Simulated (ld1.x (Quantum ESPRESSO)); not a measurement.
**U (Z = 92): PAW pseudisation with LDA (PZ), scalar-relativistic reference atom.**

* Element: U (Z = 92)
* Generator: ld1.x (Quantum ESPRESSO) 7.5
* Type: PAW
* Functional: LDA (PZ)
* Relativity: scalar-relativistic
* Frozen core: [Xe] 4f14 5d10
* Valence charge: 14
* Reference configuration: 5f3 6s2 6p6 6d1 7s1 7p0 (charge +1)
* Partial waves: 6s (bound): rcut 1.85, rcutus 2.30 bohr; 7s (bound): rcut 1.85, rcutus 2.30 bohr; 6p (bound): rcut 2.45, rcutus 3.35 bohr; 7p (bound, empty): rcut 2.45, rcutus 3.35 bohr; 6d (bound): rcut 3.15, rcutus 4.20 bohr; 6d channel at -0.2 Ry: rcut 3.15, rcutus 4.20 bohr; 5f (bound): rcut 1.35, rcutus 1.70 bohr; 5f channel at -0.1 Ry: rcut 1.35, rcutus 1.70 bohr
* Local potential: all-electron potential smoothed inside 2.25 bohr (lloc = -2)
* Core correction: a·sin(br)/r model core, default radius (core density twice the valence density)
* Augmentation charge: BESSEL, radius 1.00 bohr

Calculated quality:

```json
{"Configuration tests": "test run stopped at test 1 of 9 (negative rho)", "Lowest eigenvalue of the overlap operator": "-1.27 (d channel); it is negative, so in a basis up to 400 Ry S is not positive definite and the file is unfit for use"}
```

The ghost test of this file was not conclusive. Its overlap operator is not positive definite in a basis up to 400 Ry (lowest eigenvalue p -0.08, d -1.27), so the file is unfit for use: the generalised eigenproblem breaks down once the basis is large enough, and its test numbers describe a broken file.

Generation and tests took about 1.7 s on one core of a shared server CPU.
